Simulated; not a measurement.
Start from `C#COCF` and change one atom or group to get `FCOB[SiH3]`.

PBE0-D4/def2-TZVP geometries, multiplicity 1. Each molecule was computed in one conformer, which needn't be the lowest.

```tsv
property	`C#COCF`
HOMO energy (PBE/def2-TZVPP) / eV	-6.14
HOMO energy (B3LYP/def2-TZVPP) / eV	-7.23
ideal-gas entropy at 298 K and 1 bar (rigid rotor, harmonic PBE0-D4/def2-TZVP) / J/(mol·K)	310
size of the dipole moment (PBE/def2-TZVPP) / D	1.71
LUMO energy (PBE0/def2-TZVPP) / eV	1.19
zero-point energy (PBE0-D4/def2-TZVP) / kJ/mol	141.4
```

Q: Give the same properties after the change, and the shifts. (Estimate.)

A: The calculation gave: 
| property | `FCOB[SiH3]` | shift |
| --- | --- | --- |
| HOMO energy (PBE/def2-TZVPP) / eV | -6.68 | -0.54 |
| HOMO energy (B3LYP/def2-TZVPP) / eV | -7.78 | -0.55 |
| ideal-gas entropy at 298 K and 1 bar (rigid rotor, harmonic PBE0-D4/def2-TZVP) / J/(mol·K) | 352 | 42 |
| size of the dipole moment (PBE/def2-TZVPP) / D | 1.58 | -0.13 |
| LUMO energy (PBE0/def2-TZVPP) / eV | -1.42 | -2.61 |
| zero-point energy (PBE0-D4/def2-TZVP) / kJ/mol | 192.5 | 51.1 |

With PBE0 the HOMO falls by 0.52 eV and the LUMO falls by 2.61 eV, so the gap narrows by about 2.09 eV. PBE moves the HOMO by -0.54 eV and ωB97M-V by -0.42 eV. The zero-point energy changes by 51.1 kJ/mol with +9 modes. Dipoles are sizes alone; their direction can turn. Modes under 60 cm⁻¹, often nearly free rotors, make the harmonic entropy too high.

B3LYP here is the variant with VWN-RPA as its local correlation; programs differ in this.

Positive LUMOs are unbound, so they and the gaps depend on the basis.

Wall-clock times of runs on species here (8 to 11 atoms): PBE0-D4/def2-TZVPP single point (2 runs), 1.9 to 2.8 s each; B97M-V/def2-TZVPP single point (2 runs), 5 to 9.5 s each; wB97M-V/def2-TZVPP single point (2 runs), 10 s each; PBE0-D4/def2-TZVP relaxation (2 runs), 28 to 61 s each; PBE0-D4/def2-TZVP vibrational analysis (2 runs), 1.8 to 2.7 min each. They ran on 2 to 4 threads of Arm Neoverse V2 or virtual AMD Turin. The hosts were shared with other jobs. The program was a development build.
